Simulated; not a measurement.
Total energies of trans-Ni(CN)2(AsMe3)2 (C₈H₁₈As₂N₂Ni) from the program at PBE0-D4/def2-SVP, gas phase (1 Eh = 27.2114 eV = 2625.5 kJ/mol). The reference geometry is relaxed at PBE-D4/def2-SVP.

```xyz
31

Ni   -0.0084    0.0063    0.0050
C    -0.9459   -1.4802   -0.5498
N    -1.5315   -2.4540   -0.8779
As   -0.2796    1.0563   -1.9813
C    -1.0507    2.8444   -1.8366
C     1.4133    1.3987   -2.8928
C    -1.3746    0.1860   -3.3427
H    -1.0788    3.3347   -2.8291
H    -0.4202    3.4199   -1.1325
H    -2.0759    2.7663   -1.4275
H     2.0533    1.9755   -2.1984
H     1.9028    0.4342   -3.1261
H     1.2411    1.9686   -3.8266
H    -0.9580   -0.8197   -3.5385
H    -2.3970    0.0556   -2.9410
H    -1.3975    0.7889   -4.2713
C     0.9452    1.4852    0.5529
N     1.5581    2.4472    0.8656
As    0.2659   -1.0478    1.9882
C     1.1745   -2.7693    1.8326
C     1.2532   -0.1242    3.3962
C    -1.4198   -1.5363    2.8446
H     1.2141   -3.2757    2.8167
H     2.2009   -2.6063    1.4526
H     0.6069   -3.3779    1.1032
H     2.2638    0.1169    3.0167
H     0.7395    0.8300    3.6176
H     1.3174   -0.7519    4.3061
H    -1.9873   -0.6167    3.0824
H    -1.9950   -2.1434    2.1198
H    -1.2301   -2.1112    3.7719
```

```json
{"state": "charge 0 singlet", "geometry": "reference", "energy (Eh)": "-6402.99901"}
{"state": "charge 1 doublet", "geometry": "reference", "energy (Eh)": "-6402.71402"}
{"state": "charge -1 doublet", "geometry": "reference", "energy (Eh)": "-6402.99782"}
{"state": "charge 0 triplet", "geometry": "relaxed at PBE-D4/def2-SVP", "energy (Eh)": "-6402.95916"}
{"state": "free Ni atom (triplet)", "geometry": "–", "energy (Eh)": "-1507.80805"}
{"state": "free C atom (triplet)", "geometry": "–", "energy (Eh)": "-37.76066"}
{"state": "free N atom (quartet)", "geometry": "–", "energy (Eh)": "-54.47898"}
{"state": "free As atom (quartet)", "geometry": "–", "energy (Eh)": "-2235.26429"}
{"state": "free H atom (doublet)", "geometry": "–", "energy (Eh)": "-0.50029"}
```

**Question.** Work out the vertical ionisation energy to the doublet.

**Answer.** E(charge 1 doublet) − E(charge 0 singlet) = -6402.71402 − (-6402.99901) = 0.28499 Eh = 7.75 eV. For comparison, −ε of the highest occupied level is 6.94 eV at this level, 0.81 eV less.

**Question.** Work out the vertical electron affinity, to the doublet.

**Answer.** E(charge 0 singlet) − E(charge -1 doublet) = -6402.99901 − (-6402.99782) = -0.00119 Eh = -0.03 eV; so near zero that its sign isn't settled. The basis lacks diffuse functions, which makes affinities too small.

**Question.** Give the fundamental gap IE − EA, the Mulliken electronegativity (IE + EA)/2 and the hardness (IE − EA)/2.

**Answer.** From the values in Eh: IE − EA = 0.28499 − (-0.00119) = 0.28618 Eh = 7.79 eV; (IE + EA)/2 = 3.86 eV; (IE − EA)/2 = 3.89 eV. The HOMO–LUMO gap of the same run is 6.08 eV, 1.71 eV smaller than the fundamental gap.

**Question.** Which of the charge 0 states is lowest, and how far above it are the others?

**Answer.** The singlet. triplet: -6402.95916 − (-6402.99901) = 0.03985 Eh = 104.6 kJ/mol.

**Question.** What is the binding energy per atom against free atoms?

**Answer.** Atoms: 1 × (-1507.80805) + 8 × (-37.76066) + 2 × (-54.47898) + 2 × (-2235.26429) + 18 × (-0.50029) = -6398.38509 Eh. Binding: -6398.38509 − (-6402.99901) = 4.61392 Eh = 125.55 eV, or 4.05 eV for each of 31 atoms (no zero-point energy, no counterpoise term).

The restricted singlet is unstable towards broken spin symmetry in Hartree–Fock (as tested in another run); at PBE0-D4/def2-SVP this wasn't settled. At PBE0-D4/def2-SVP the highest occupied level of the charge -1 doublet lies above zero (up to 1.12 eV). Energy differences put its binding near zero (-0.03 eV; vertical, to the charge 0 singlet, at PBE0-D4/def2-SVP), which leaves it undecided.

Time and hardware: 4 timed runs behind this (PBE0-D4/def2-SVP single point; inputs of 31 atoms) needed 24 s to 2.5 min of wall time each, on 4 threads of Arm Neoverse V1. Launch command: `dft run in.yaml --threads 4 --pin off --events-out ev --progress --plain --max-ram 9574MiB`. The hosts were shared, and the program was a development build.
